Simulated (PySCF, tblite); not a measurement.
Isomers of C6H9FOSi. All values are computed: GFN2-xTB (tblite) harmonic vibrations without scaling, gas phase. Against measured fundamentals such values can be off by several per cent, at times by over 20. Modes of hydrogen on silicon can be 10 to 20 % off. One conformer each.

Electronic energies: PBE0/pcSseg-1 single points on the GFN2-xTB geometries (PySCF, gas phase).

```json
{"SMILES": "C=CC1=C(F)[Si@H](OC)C1", "electronic energy, lowest = 0 (kcal/mol)": "49.4"}
{"SMILES": "CCC1=C[Si@H](F)C=CO1", "electronic energy, lowest = 0 (kcal/mol)": "0.0"}
{"SMILES": "C[SiH](C)c1occc1F", "electronic energy, lowest = 0 (kcal/mol)": "32.8"}
{"SMILES": "C=C[C@@H]1C(=C)[C@@H]1O[SiH2]F", "electronic energy, lowest = 0 (kcal/mol)": "40.5"}
{"SMILES": "CCO[Si@H]1C=CC=C1F", "electronic energy, lowest = 0 (kcal/mol)": "39.4"}
```

Q: How do GFN2-xTB zero-point energies change the relative energies?

A: 
| SMILES | ZPE (kcal/mol) | of it from modes above 1550 cm⁻¹ | electronic (kcal/mol) | with ZPE, lowest = 0 (kcal/mol) | lowest mode (cm⁻¹) | rings |
| --- | --- | --- | --- | --- | --- | --- |
| CCC1=C[Si@H](F)C=CO1 | 84.8 | 42.7 | 0.0 | 0.0 | 39 | 1 |
| C[SiH](C)c1occc1F | 83.1 | 40.6 | 32.8 | 31.1 | 7i | 1 |
| CCO[Si@H]1C=CC=C1F | 84.0 | 42.5 | 39.4 | 38.6 | 21 | 1 |
| C=C[C@@H]1C(=C)[C@@H]1O[SiH2]F | 81.7 | 42.5 | 40.5 | 37.4 | 40 | 1 |
| C=CC1=C(F)[Si@H](OC)C1 | 83.1 | 42.6 | 49.4 | 47.6 | 50 | 1 |

The zero-point energies span 3.1 kcal/mol, from `C=C[C@@H]1C(=C)[C@@H]1O[SiH2]F` to `CCC1=C[Si@H](F)C=CO1`. Slightly imaginary modes are left out of the zero-point energy: `C[SiH](C)c1occc1F` 7.1i cm⁻¹. The lowest isomer stays, but the order above it changes.

Q: And how do the electronic energies of GFN2-xTB itself compare?

A: `CCC1=C[Si@H](F)C=CO1` 0.8; `C[SiH](C)c1occc1F` 33.1; `CCO[Si@H]1C=CC=C1F` 30.7; `C=C[C@@H]1C(=C)[C@@H]1O[SiH2]F` 0.0; `C=CC1=C(F)[Si@H](OC)C1` 44.4 kcal/mol, lowest = 0. Against the energies above, taken from the same isomer `CCC1=C[Si@H](F)C=CO1`, the largest difference is 41.3 kcal/mol.

Q: What do entropy and thermal enthalpy add at 298.15 K and 1 bar (rigid rotor, harmonic oscillator, one conformer each)?

A: 
```tsv
SMILES	point group	symmetry number	S (cal/(mol K))	H − H(0) (kcal/mol)	ZPE + H − H(0) − TS (kcal/mol)
CCC1=C[Si@H](F)C=CO1	C1	1	98.9	6.88	62.2
C=C[C@@H]1C(=C)[C@@H]1O[SiH2]F	C1	1	103.4	7.33	58.2
C=CC1=C(F)[Si@H](OC)C1	C1	1	104.2	7.55	59.6
```

Not tabulated: `C[SiH](C)c1occc1F` (lowest mode only 7i cm⁻¹); `CCO[Si@H]1C=CC=C1F` (lowest mode only 21 cm⁻¹).

Wall time of the runs with 18 atoms in the input: PBE0/pcSseg-1 NMR shielding in PySCF (5 runs), 29 s to 2.2 min each. They ran on one thread of various Arm Neoverse and Intel Xeon processors. Each time covers all that its run computed. The hosts were shared, so the times are rough.
